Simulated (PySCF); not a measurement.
Ranking problems on computed properties.

Each SMILES stands for a single optimised conformer of the isolated species, non-relativistic unless stated. Electronic properties by PySCF.

The conformers computed, where there is a choice (atom-mapped SMILES and torsion angles):
- `[CH2:1]=[C:2]([CH2:3][SiH3:4])[B:5]([OH:6])[OH:7]`: C1–C2–C3–Si4 112°, C1–C2–B5–O6 18°, H–O6–B5–C2 4°, H–O7–B5–C2 178°
- `[CH2:1]=[CH:2][C:3](=[CH2:4])/[CH:5]=[CH:6]\[CH3:7]`: C1–C2–C3–C4 174°, C2–C3–C5–C6 -64°
- `[CH3:1][O:2][c:3]1[cH:4][cH:5][cH:6][cH:7][c:8]1[F:9]`: C1–O2–C3–C4 0°
- `[CH2:1]=[C:2]1[CH:3]=[C:4]1[CH2:5][CH2:6][CH3:7]`: C3–C4–C5–C6 0°, C4–C5–C6–C7 180°
- `[OH:1][CH2:2][c:3]1[cH:4][cH:5][cH:6][cH:7][c:8]1[F:9]`: O1–C2–C3–C4 19°, H–O1–C2–C3 64°
- `[CH2:1]=[CH:2][C:3]([CH:4]=[CH2:5])=[CH:6][CH3:7]`: C1–C2–C3–C4 10°, C2–C3–C4–C5 -139°
- `[OH:1][c:2]1[cH:3][cH:4][c:5]([CH2:6][F:7])[cH:8][cH:9]1`: C4–C5–C6–F7 180°, H–O1–C2–C3 0°

The conformers of `C1=C[C@H]2CC[C@@H]1C2` aren't listed.

Question: Rank by lowest singlet excitation, highest first (TDDFT wB97X-D/def2-SVPD at PBE0-D3(BJ)/def2-SVP geometries).
A. `C1[C@@H]2CC[C@@H](C2)C=1`
B. `C=CC(=C)/C=C\C`
C. `C=C(C[SiH3])B(O)O`
D. `O=C1C=CC(=O)C1`

Answer: A (6.62 eV), C (6.20 eV), B (5.42 eV), D (3.25 eV).

Question: Rank by lowest triplet excitation (Tamm–Dancoff), lowest first (TDA wB97X-D/def2-SVPD at PBE0-D3(BJ)/def2-SVP geometries).
A. `COC1=CC=CC=C1F`
B. `C=C(C[SiH3])B(O)O`
C. `C=CC(=C)/C=C\C`
D. `CC1=CCC=CC1`
E. `C=C1C=C1CCC`
F. `C1(=C)/C(=C\C)CC1`
G. `C1(=O)C=CC(=O)C1`

Answer: G (2.84 eV), F (3.00 eV), C (3.16 eV), E (3.67 eV), B (3.94 eV), A (4.10 eV), D (4.32 eV).

Question: Rank by vertical ionisation energy, highest first (ΔSCF wB97X-D/def2-SVPD at PBE0-D3(BJ)/def2-SVP geometries).
A. `COc1ccccc1F`
B. `C1=C[C@H]2CC[C@@H]1C2`
C. `O=C1CC(=O)C=C1`
D. `C=C1CC/C1=C/C`
E. `C(CC)C1C(C=1)=C`
F. `OCC1=CC=CC=C1F`

Answer: C (9.98 eV), F (9.11 eV), B (8.85 eV), A (8.45 eV), D (8.16 eV), E (7.72 eV).

Q: By how much do the two ends of that ranking differ?

A: By 2.26 eV, between `O=C1C=CC(=O)C1` and `C=C1C=C1CCC`.

Question: Rank by static isotropic polarisability, highest first (wB97X-D/def2-SVPD at PBE0-D3(BJ)/def2-SVP geometries).
A. `C=CC(=C)/C=C\C`
B. `CC1=CCC=CC1`
C. `C1=C[C@H]2CC[C@@H]1C2`
D. `C=CC(C=C)=CC`
E. `COc1ccccc1F`
F. `OCc1ccccc1F`
G. `O=C1C=CC(=O)C1`

Answer: D (92.3 au), A (89.6 au), E (86.2 au), F (84.6 au), B (80.8 au), C (74.6 au), G (62.3 au).

Q: Give the two extremes of that set as polarisability volumes in Å³.

A: `O=C1C=CC(=O)C1`: 9.24 Å³; `C=CC(C=C)=CC`: 13.68 Å³.

Question: Rank by HOMO–LUMO gap, lowest first (wB97X-D/def2-SVPD at PBE0-D3(BJ)/def2-SVP geometries).
A. `C=C1C=C1CCC`
B. `C=CC(=C)/C=C\C`
C. `Oc1ccc(CF)cc1`
D. `OCc1ccccc1F`
E. `COc1ccccc1F`

Answer: B (9.11 eV), A (9.22 eV), C (9.52 eV), E (9.73 eV), D (10.11 eV).

Question: Rank by electronic spatial extent ⟨r²⟩ about the centre of nuclear charge, lowest first (wB97X-D/def2-SVPD at PBE0-D3(BJ)/def2-SVP geometries).
A. `CC1=CCC=CC1`
B. `C=CC(C=C)=CC`
C. `O=C1C=CC(=O)C1`
D. `c1c(c(F)ccc1)OC`
E. `c1c(c(ccc1)CO)F`
F. `B(O)(O)C(C[SiH3])=C`
G. `OC1=CC=C(CF)C=C1`
H. `C(=C/C)/C(=C)C=C`

Answer: C (672 bohr²), A (780 bohr²), H (836 bohr²), B (928 bohr²), F (1102 bohr²), D (1155 bohr²), E (1176 bohr²), G (1348 bohr²).

Timing: 11 timed runs behind this (TDDFT wB97X-D/def2-SVPD; inputs of 11 to 17 atoms) needed 64 s to 3.5 min of wall time each (median 1.9 min), on one thread of Arm Neoverse N1 (where recorded). Some hosts were shared, so the times are rough.
